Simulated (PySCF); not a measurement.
BaF$_{2}$, charge +1, doublet, at a GFN2-xTB geometry (such geometries of metal compounds can be far from the true shape) (a state made from the parent by changing its charge; the spin is typed, not shown lowest) (core potentials on Ba).

Here is a job for PySCF.
```python
from pyscf import gto, scf, mcscf
import numpy

mol = gto.M(
    atom='''
Ba    0.42804912    0.06039770   -0.06732969
F    -1.65166772    0.95085836   -0.80315436
F    -1.01174903   -1.32666624    1.22209468
''',
    basis='def2-svp',
    ecp={'Ba': 'def2-svp'},
    charge=1,
    spin=1,
    verbose=4,
)

mf = scf.ROHF(mol)
mf.kernel()
mc = mcscf.CASSCF(mf, 7, 7)
mc.fix_spin_(ss=0.75)
mc.kernel()
occ = numpy.linalg.eigvalsh(mc.fcisolver.make_rdm1(mc.ci, mc.ncas, mc.nelecas))[::-1]
ss = mc.fcisolver.spin_square(mc.ci, mc.ncas, mc.nelecas)[0]
print('natural occupations', occ.round(4), ' <S^2>', round(ss, 4))
```

Estimate the natural occupations of the active orbitals that CASSCF(7,7)/def2-SVP (PySCF) returns for this input.

1.98, 1.98, 1.98, 1.00, 0.02, 0.02, 0.02

Give the SCF-reference Mulliken (on the basis functions themselves) charges in atom order at the level CASSCF(7,7)/def2-SVP.

Ba1 1.70, F2 -0.35, F3 -0.35

Estimate the number of basis functions that CASSCF(7,7)/def2-SVP returns for this input.

51

These values belong to the state on which the SCF converged, which isn't shown to be the lowest.
